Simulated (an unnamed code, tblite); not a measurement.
Cost and result up the ladder for Au(CO)(SeMe) (C₂H₃AuOSe) (8 atoms). Charge 0, multiplicity 1. Geometry: PBE-D4/def2-SVP.

```
atom    x (Å)    y (Å)    z (Å)
 Au1  -1.0361  -0.9326  -0.6759
  C2  -1.2823  -2.8446  -0.8521
  O3  -1.4030  -3.9861  -0.9440
 Se4  -0.7679   1.4481  -0.4864
  C5   0.8942   1.5453   0.5914
  H6   0.7558   1.0635   1.5758
  H7   1.0979   2.6228   0.7377
  H8   1.7415   1.0836   0.0535
```

The unnamed code on 2 threads of Arm Neoverse V1 on a shared host; xTB runs through tblite. Times are rough, summed over both states, and most runs start from the orbitals of an earlier one. PBE-QIDH/def2-TZVP serves as the yardstick here, not as an exact answer. Differences are given only for rows in sets of like size (and for xTB, whose basis is part of the method), since another set adds its own error. The other state is a doublet.

In the def2 sets Au takes a core potential; there is no spin–orbit coupling. The xTB rows come from tblite. LC-ωPBE has ω = 0.4 bohr⁻¹. Correlated methods freeze 12 core orbitals; core or outer-core shells of Au, Se are correlated, in sets that lack core-valence functions. The rows differ in basis, and correlated rows in double-zeta sets carry the largest basis error.

Correlated methods converge slowly with the basis, most of all in double-zeta sets.

Raw xTB energies of ions are shifted by several eV.

| level | functions | wall time |
| --- | --- | --- |
| GFN2-xTB | 33 | – |
| GFN1-xTB | 36 | – |
| LDA (SPW92)/def2-TZVP | 199 | 5.7 s |
| PBE-D4/def2-TZVP (with forces) | 199 | 12 s |
| LC-ωPBE/def2-TZVP | 199 | 15 s |
| PBE0-D4/def2-TZVP | 199 | 18 s |
| r2SCAN-D4/def2-TZVP (with forces) | 199 | 27 s |
| PBE-QIDH/def2-TZVP | 199 | 29 s |
| B97M-V/def2-TZVP | 199 | 47 s |
| ωB97M-V/def2-TZVP | 199 | 54 s |
| CCSD(T)/def2-SVP | 121 | 4 min |

Task: Estimate what each level gives for the vertical IE (eV).

Result: 
```
                            level  vertical IE (eV)  difference from PBE-QIDH/def2-TZVP (eV)                                   remarks
                         GFN2-xTB             12.53                                     4.62                                         –
                         GFN1-xTB             13.57                                     5.66                                         –
            LDA (SPW92)/def2-TZVP              8.28                                     0.36                                         –
   PBE-D4/def2-TZVP (with forces)              7.99                                     0.08                                         –
                LC-ωPBE/def2-TZVP              7.85                                    -0.07                                         –
                PBE0-D4/def2-TZVP              7.92                                     0.00                                         –
r2SCAN-D4/def2-TZVP (with forces)              7.99                                     0.07                                         –
               PBE-QIDH/def2-TZVP              7.92                                     0.00  test for broken spin undecided (singlet)
                 B97M-V/def2-TZVP              7.90                                    -0.02                                         –
                ωB97M-V/def2-TZVP              7.83                                    -0.09                                         –
                 CCSD(T)/def2-SVP              7.51                                        –                                         –
```
